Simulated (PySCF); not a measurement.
**C₆ coefficients of unlike pairs at PBE0**

Calculated with PySCF 2.14 from the dipole response of each species, C₆(A,B) = (3/π) ∫ α_A(iu) α_B(iu) du, in atomic units, from isotropic polarisabilities. For ions this is the dispersion term alone; charge-induced terms of lower order in 1/R come first.

```tsv
species	configuration	basis	relativity	α (bohr³)	C₆ (like pair)
Pt³⁺	[Xe] 4f14 5d7 (4F)	def2-QZVPPD with the def2 core potential (60 electrons) (7s5p4d4f2g)	core potential	6.281	35.66
At²⁺	[Xe] 4f14 5d10 6s2 6p3 (4S)	aug-cc-pVQZ-PP with one added diffuse shell each of s, p, d, f, g type with ECP60MDF (8s8p6d4f3g)	core potential	15.81	128.3
S	[Ne] 3s2 3p4 (3P)	aug-cc-pV(T+d)Z (6s5p4d2f)	none	19.77	136.4
La²⁺	[Xe] 5d1 (2D)	def2-QZVPPD with the def2 core potential (46 electrons) (7s5p4d3f2g)	core potential	18.67	126.4
```

Q: Estimate C₆ for La²⁺ with Pt³⁺.

A: The integral gives 63.46. The combination rule 2 C_A C_B / (C_A α_B/α_A + C_B α_A/α_B) gives 60.70 and the geometric mean 67.15.

No spin-orbit coupling is included, so At²⁺, close to jj coupling, stand for model states.

The other pairs:

| pair | C₆ |
| --- | --- |
| La²⁺, At²⁺ | 126.6 |
| S, At²⁺ | 129.5 |
| La²⁺, S | 130.2 |
| At²⁺, Pt³⁺ | 65.51 |
| S, Pt³⁺ | 62.70 |
